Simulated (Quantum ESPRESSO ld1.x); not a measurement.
All-electron atom: Cf4+ in [Rn] 5f7 7s1 (not the ground configuration). Method: Dirac Kohn-Sham, B86b exchange with PBE correlation, spin-unpolarised, spherical densities, point nucleus; open shells fill j = l - 1/2 first; computed with ld1.x of Quantum ESPRESSO 7.5.

Unscreened Slater integrals over Kohn-Sham orbitals (hartree). Large and small components are both included. Empty in this configuration: 6d3/2.

\begin{tabular}{lr}
integral & value \\ \hline
F0(7s1/2,7s1/2) & 0.32976 \\
F0(7s1/2,5f7/2) & 0.41191 \\
G3(7s1/2,5f7/2) & 0.027463 \\
F0(7s1/2,5f5/2) & 0.41290 \\
G3(7s1/2,5f5/2) & 0.026580 \\
F0(7s1/2,6p3/2) & 0.38945 \\
G1(7s1/2,6p3/2) & 0.054244 \\
F0(7s1/2,6d3/2) & 0.36778 \\
G2(7s1/2,6d3/2) & 0.11759 \\
F0(5f7/2,5f7/2) & 0.85014 \\
F2(5f7/2,5f7/2) & 0.42823 \\
F4(5f7/2,5f7/2) & 0.28161 \\
F6(5f7/2,5f7/2) & 0.20748 \\
F0(5f7/2,5f5/2) & 0.85923 \\
F2(5f7/2,5f5/2) & 0.43276 \\
F4(5f7/2,5f5/2) & 0.28465 \\
G2(5f7/2,5f5/2) & 0.43208 \\
G4(5f7/2,5f5/2) & 0.28429 \\
G6(5f7/2,5f5/2) & 0.20951 \\
F0(5f7/2,6p3/2) & 0.65139 \\
F2(5f7/2,6p3/2) & 0.28114 \\
G2(5f7/2,6p3/2) & 0.16577 \\
G4(5f7/2,6p3/2) & 0.12642 \\
F0(5f7/2,6d3/2) & 0.53506 \\
F2(5f7/2,6d3/2) & 0.18928 \\
G3(5f7/2,6d3/2) & 0.078318 \\
G5(5f7/2,6d3/2) & 0.060661 \\
F0(5f5/2,5f5/2) & 0.86863 \\
F2(5f5/2,5f5/2) & 0.43772 \\
F4(5f5/2,5f5/2) & 0.28807 \\
F0(5f5/2,6p3/2) & 0.65483 \\
F2(5f5/2,6p3/2) & 0.27829 \\
G2(5f5/2,6p3/2) & 0.15876 \\
G4(5f5/2,6p3/2) & 0.12191 \\
F0(5f5/2,6d3/2) & 0.53692 \\
F2(5f5/2,6d3/2) & 0.18601 \\
G1(5f5/2,6d3/2) & 0.091416 \\
G3(5f5/2,6d3/2) & 0.074396 \\
F0(6p3/2,6p3/2) & 0.56898 \\
F2(6p3/2,6p3/2) & 0.31347 \\
F0(6p3/2,6d3/2) & 0.49165 \\
F2(6p3/2,6d3/2) & 0.25411 \\
G1(6p3/2,6d3/2) & 0.30099 \\
G3(6p3/2,6d3/2) & 0.19027 \\
F0(6d3/2,6d3/2) & 0.44301 \\
F2(6d3/2,6d3/2) & 0.24119 \\
\end{tabular}

The calculation behind this took 1 s of wall time on one thread (processor not recorded).
